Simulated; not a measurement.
The cluster B₇C₂⁻, 9 atoms. Hardware: 4 threads of Arm Neoverse V2 on a shared host.

Correlated methods freeze 9 core orbitals.

Task: How many basis functions does each of these runs have, and roughly what does it cost? PBE-QIDH/def2-TZVPD, charge -1 singlet, energy, from earlier orbitals; HF/def2-TZVPD, charge -1 singlet, energy, from earlier orbitals; MP2/def2-TZVPD, charge -1 singlet, energy, from earlier orbitals; B3LYP-D4/def2-SVPD, charge -1 singlet, relaxation, 9 steps; PBE0-D4/def2-TZVPD, charge -1 singlet, energy, from earlier orbitals; r2SCAN-D4/def2-TZVPD, charge -1 singlet, energy, from earlier orbitals; HSE06-D4/def2-TZVPD, charge -1 singlet, energy, from earlier orbitals; HF/STO-3G, charge -1 singlet, energy; CCSD(T)/def2-SVPD, charge -1 singlet, energy, from earlier orbitals; PBE-D4/def2-TZVPD, charge -1 singlet, energy and forces, from earlier orbitals.

Result: Other jobs shared the machine, so times can vary by a factor of up to 3. A dash marks memory too small to be measured apart from the calling script's.

```tsv
run	functions	fitting or Cholesky vectors	wall time	peak host memory (GiB)
HF/STO-3G, charge -1 singlet, energy	45	618	0.15 s	–
HF/def2-TZVPD, charge -1 singlet, energy, from earlier orbitals	333	2159	4.3 s	0.94
PBE-D4/def2-TZVPD, charge -1 singlet, energy and forces, from earlier orbitals	333	1503	5 s	–
PBE0-D4/def2-TZVPD, charge -1 singlet, energy, from earlier orbitals	333	1503	6 s	0.88
HSE06-D4/def2-TZVPD, charge -1 singlet, energy, from earlier orbitals	333	1503	7 s	0.95
r2SCAN-D4/def2-TZVPD, charge -1 singlet, energy, from earlier orbitals	333	1503	7.5 s	–
MP2/def2-TZVPD, charge -1 singlet, energy, from earlier orbitals	333	2042	10 s	1.1
PBE-QIDH/def2-TZVPD, charge -1 singlet, energy, from earlier orbitals	333	2042	13 s	1.2
B3LYP-D4/def2-SVPD, charge -1 singlet, relaxation, 9 steps	180	1451	24 s	–
CCSD(T)/def2-SVPD, charge -1 singlet, energy, from earlier orbitals	180	1797	44 s	2.2
```
